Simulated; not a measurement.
Calculated with an electronic-structure code (gas phase, PBE0-D4/def2-TZVP geometries, no zero-point term in ΔE). CCSD(T)/CBS is the MP2 limit (def2-TZVPP, def2-QZVPP) plus CCSD(T) − MP2 in def2-TZVPP, frozen cores. This one scheme is used for every species. Functionals use def2-TZVPP. B3LYP here is the variant with VWN-RPA as its local correlation; programs differ in this. Each species was taken in one conformer, which may not be the lowest.

Reaction (ligand exchange at the Si–S bond): `CO[SiH2]S[SiH](F)F` + NH₃ → `CO[SiH2]N` + `F[SiH](F)S`

(1) Is it downhill or uphill in electronic energy at CCSD(T)/CBS, and by how much? (An estimate is asked.)

(2) What do these levels give: PBE-D4, B3LYP-D4, ωB97M-V, B2PLYP, HF/def2-QZVPP, SCS-MP2/def2-QZVPP? (Best estimate.)

Largest T1 diagnostic among the species: 0.012.

## Answers

(1) Computed: Uphill: ΔE = +2.2 kcal/mol.

(2) The calculation gave: PBE-D4 3.6, B3LYP-D4 2.1, ωB97M-V 1.9, B2PLYP 0.2, HF/def2-QZVPP -2.3, SCS-MP2/def2-QZVPP 1.5 kcal/mol.

The D4 term adds +3.1 kcal/mol with B3LYP and +1.8 kcal/mol with PBE0; it sums over pairs of atoms, weighted by their polarisabilities, and B3LYP, whose exchange is more repulsive, gets the larger term. In def2-TZVPP, CCSD(T) changes the Hartree–Fock value by +3.6 kcal/mol (the triples alone add +0.8 kcal/mol) and MP2 changes it by +4.4 kcal/mol.

Wall-clock times of runs on species here (4 to 13 atoms): PBE-D4/def2-TZVPP single point (4 runs), 1.1 to 3.6 s each on 2 threads, plus one NVIDIA H100 GPU for one of the runs; PBE0-D4/def2-TZVP vibrational analysis (2 runs), 7.5 to 78 s each on 2 threads. The processor was AMD EPYC 7R13 (where recorded). Some hosts and some GPUs were shared, so the times are rough. The program was a development build.
